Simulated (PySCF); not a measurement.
A series of related compounds: SMILES [Cl][Nb]([Cl])([Cl])=[Se], Cl₃NbSe; `C[O][Nb](=[Se])([O]C)[O]C`, C₃H₉NbO₃Se; NbSe(NH2)3 (SMILES [NH2][Nb]([NH2])([NH2])=[Se]); `[Se]=[Nb]([Br])([Br])[Br]`, Br₃NbSe; `[SiH3][CH2][Nb](=[Se])([CH2][SiH3])[CH2][SiH3]`, C₃H₁₅NbSeSi₃; NbSe(SMe)3, C₃H₉NbS₃Se.

Method: structure optimised with PBE0-D3(BJ)/def2-SVP, shieldings: GIAO KT2/pcSseg-1 (def2-TZVP on Nb), in PySCF (one averaged value for each set of equivalent atoms, scalar relativity only through the core potential, one computed conformer, gas phase).

Referencing at the same level of theory: ⁷⁷Se vs Me2Se.

How does the ⁷⁷Se shift change along the series?

## Answers


```json
{"compound": "NbSeCl3", "change": "base", "δ (ppm)": "2675", "HOMO–LUMO gap (eV)": "2.80"}
{"compound": "NbSe(OMe)3", "change": "ligand (all three): Cl to OMe", "δ (ppm)": "1775", "HOMO–LUMO gap (eV)": "3.67"}
{"compound": "NbSe(NH2)3", "change": "ligand (all three): Cl to NH2", "δ (ppm)": "1909", "HOMO–LUMO gap (eV)": "3.46"}
{"compound": "NbSeBr3", "change": "ligand (all three): Cl to Br", "δ (ppm)": "2752", "HOMO–LUMO gap (eV)": "2.61"}
{"compound": "NbSe(CH2SiH3)3", "change": "ligand (all three): Cl to CH2SiH3", "δ (ppm)": "2451", "HOMO–LUMO gap (eV)": "3.02"}
{"compound": "NbSe(SMe)3", "change": "ligand (all three): Cl to SMe", "δ (ppm)": "2593", "HOMO–LUMO gap (eV)": "2.64"}
```

Nb is described by an effective core potential, so it has no shielding of its own here; spin–orbit effects on the atoms bonded to it, which can be large, are absent, and the values of these neighbours are rough. Relativistic effects, spin–orbit coupling among them, are left out; they matter for Se and for the light atoms bonded to it.

Cost: 6 timed runs behind this (KT2/pcSseg-1 Nb:def2-TZVP NMR shielding; inputs of 5 to 23 atoms) needed 25 s to 2.1 min of wall time each (median 71 s), on one thread of Arm Neoverse V1 or Arm Neoverse V2 (where recorded). Some hosts were shared, so the times are rough.
